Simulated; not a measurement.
Q: Species: Fr+. Configuration: [Rn]. All-electron calculation, Dirac Kohn-Sham, PBE, spin-unpolarised, spherical densities, point nucleus. Program: a radial shooting solver on a logarithmic mesh with Libxc functionals. Some entries of the table are withheld. Estimate them.

orbital,occ.,eigenvalue (eV),<1/r> (bohr^-1)
1s1/2,2,-101216.7,111.6
2s1/2,2,-18501.12,27.89
2p1/2,2,-17802.80,27.80
2p3/2,4,-14892.56,21.36
3s1/2,2,(1),10.19
3p1/2,2,-4250.718,(2)
3p3/2,4,-3590.323,(3)
3d3/2,4,-3081.845,8.300
3d5/2,6,-2944.303,7.940
4s1/2,2,-1108.534,4.350
4p1/2,2,(4),4.237
4p3/2,4,(5),3.654
4d3/2,4,-577.2602,3.466
4d5/2,6,-546.1950,3.340
4f5/2,6,-252.5358,3.043
4f7/2,8,-244.9179,2.996
5s1/2,2,-226.0396,1.875
5p1/2,2,(6),1.758
5p3/2,4,(7),1.545
5d3/2,4,(8),1.300
5d5/2,6,(9),1.254
6s1/2,2,-33.5229,0.7426
6p1/2,2,-20.7850,0.6336
6p3/2,4,-16.1735,0.5489

A: 
(1) 3s1/2 eigenvalue (eV): -4566.534
(2) 3p1/2 <1/r> (bohr^-1): 10.09
(3) 3p3/2 <1/r> (bohr^-1): 8.398
(4) 4p1/2 eigenvalue (eV): -968.9759
(5) 4p3/2 eigenvalue (eV): -801.9198
(6) 5p1/2 eigenvalue (eV): -174.8772
(7) 5p3/2 eigenvalue (eV): -139.1025
(8) 5d3/2 eigenvalue (eV): -65.4870
(9) 5d5/2 eigenvalue (eV): -60.5242

Cost: the calculation behind this took 0.19 s of wall time on one thread (processor not recorded).
